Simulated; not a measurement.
Neutral promethium, 61 electrons, occupied as [Kr] 4d10 4f5 5s1 5p6 6s2 6p1 (not the ground configuration). Calculated with a radial shooting solver on a logarithmic mesh with Libxc functionals: scalar-relativistic Kohn-Sham, PBE, spin-unpolarised, spherical densities, point nucleus.

X-ray form factor f0, the Fourier transform of the density (f0(0) = 61):

sin(theta)/lambda (1/angstrom)  f0 (electrons)
0.05                                    59.329
0.1                                     55.964
0.15                                    52.586
0.2                                     49.365
0.25                                    46.206
0.3                                     43.160
0.4                                     37.742
0.5                                     33.299
0.6                                     29.594
0.8                                     23.794
1                                       19.836
1.25                                    16.717
1.5                                     14.513
2                                       10.734

Cost: the run behind this took 0.22 s on one thread (processor not recorded).
